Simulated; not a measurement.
A set of 12 reactions (redistribution), with CCSD(T)/CBS values in kJ/mol:

```tsv
reaction	ΔE
`O[B-]1(F)OC(C(F)(F)F)=CC(C(F)(F)F)=[O+]1` + `[F][Ga]([F])[Cl]` → `OB(F)F` + `FC(F)(F)C1=CC(C(F)(F)F)=[O+][Ga-]([F])([Cl])[O]1`	-119.2
`CC[SiH]([AlH2])S` + `[NH2][Al]([NH2])[F]` → `F[SiH]([AlH2])S` + `C[CH2][Al]([NH2])[NH2]`	75.4
`OB(O[SiH3])O[SiH3]` + `N[SiH](S)Cl` → `NB(O)O[SiH3]` + `[SiH3]O[SiH](S)Cl`	-30.7
`[I][Al]([I])[I]` + `[CH3][Ga]([Cl])[Cl]` → `[CH3][Al]([I])[I]` + `[Cl][Ga]([Cl])[I]`	26.8
`[CH3][Al]([CH3])[N]=C=O` + `BB` → `[BH2][Al]([CH3])[CH3]` + `BN=C=O`	77.6
`BO[SiH](S)Cl` + `BC(O)OC` → `BOC(B)O` + `CO[SiH](S)Cl`	28.3
`C#C[SiH2]P` + `[SiH3]S` → `[SiH3]P` + `C#C[SiH2]S`	0.3
`BN[SiH2]F` + `F[CH2][GaH][F]` → `FC[SiH2]F` + `B[NH][GaH][F]`	11.6
`O[Si](O)(F)N[SiH2]Cl` + `OC(O)(O)[SiH3]` → `O[SiH](O)N[SiH2]Cl` + `OC(O)(O)[SiH2]F`	27.9
`C[SiH](N)O[SiH3]` + `CN(C)[SiH3]` → `CN([SiH3])[SiH3]` + `CO[SiH](C)N`	80.6
`C[O][W]([OH])([Cl])([O]C)([O]C)[O]C` + `O[SiH]1CS1` → `C[O][W]([OH])([OH])([O]C)([O]C)[O]C` + `Cl[SiH]1CS1`	59.8
`[NH2][Al]([SH])[O][SiH3]` + `NB(F)S` → `[NH2][Al]([NH2])[SH]` + `FB(S)O[SiH3]`	53.6
```

Isolated molecules relaxed with PBE0-D4/def2-TZVP; ΔE leaves out vibrations. CBS: MP2 limit from def2 TZ/QZ plus the TZ coupled-cluster correction, frozen cores. This one scheme is used for every species. DFT in def2-TZVPP. def2 core potentials past Kr. For Ga, I, W outer-core shells are correlated without core-valence functions, which leaves a few kJ/mol of doubt a bond. Scalar relativity is left out up to krypton. Each species was taken in one conformer, which may not be the lowest. Close contacts that the SMILES don't draw, and that count in the energies: S···Al 2.51 Å in `CC[SiH]([AlH2])S`; S···Al 2.53 Å in `F[SiH]([AlH2])S`; O···B 1.65 Å in `BC(O)OC`; B···O 1.72 Å in `BOC(B)O`.

(1) Give the mean, mean absolute and largest difference (level minus CCSD(T)/CBS, kJ/mol) for: r2SCAN-D4, PBE0-D4, ωB97X-V, ωB97M-V, B2PLYP, PBE, r2SCAN, HF/def2-TZVPP, MP2/def2-TZVPP, CCSD/def2-TZVPP, CCSD(T)/def2-TZVPP, MP2/def2-QZVPP, SCS-MP2/def2-QZVPP, HF/CBS(def2). (Best estimate.)

The largest T1 diagnostic in the set is 0.021, for `C[O][W]([OH])([Cl])([O]C)([O]C)[O]C` (customary mark 0.02).

CCSD(T)/CBS is a level of theory with its own doubt, and the functionals carry their triple-zeta basis error, so these figures describe this set and don't rank the functionals.

Answers

(1) Computed: 
```csv
level,mean,mean absolute,largest
r2SCAN-D4,0.5,3.3,8.0
PBE0-D4,-0.5,3.2,7.9
ωB97X-V,-0.7,2.9,8.6
ωB97M-V,-0.4,3.2,8.5
B2PLYP,-0.3,2.1,-7.4
PBE,-1.1,6.2,22.4
r2SCAN,0.4,3.4,9.2
HF/def2-TZVPP,-2.0,6.3,-22.7
MP2/def2-TZVPP,1.4,2.6,7.6
CCSD/def2-TZVPP,-0.9,2.3,-6.2
CCSD(T)/def2-TZVPP,-0.7,1.8,-5.7
MP2/def2-QZVPP,1.9,2.7,10.1
SCS-MP2/def2-QZVPP,0.7,1.9,6.5
HF/CBS(def2),-1.8,6.2,-20.9
```

Wall-clock times of runs on species here (4 to 25 atoms): PBE0-D4/def2-TZVPP single point (48 runs), 0.75 to 6.5 s each on 2 to 11 threads, plus one NVIDIA H100 GPU for 9 of the runs; B97M-V/def2-TZVPP single point (37 runs), 1.9 to 15 s each on 2 to 11 threads, plus one NVIDIA H100 GPU for 4 of the runs; MP2/def2-QZVPP single point (43 runs), 3.2 to 49 s each on 2 to 11 threads, plus one NVIDIA H100 GPU for 10 of the runs; PBE0-D4/def2-TZVP vibrational analysis (33 runs), 17 s to 3 min each on 2 to 4 threads, plus one NVIDIA H100 GPU for one of the runs. They ran on various AMD EPYC, Arm Neoverse and Intel Xeon processors (where recorded). Some hosts and some GPUs were shared, so the times are rough. The program was a development build.
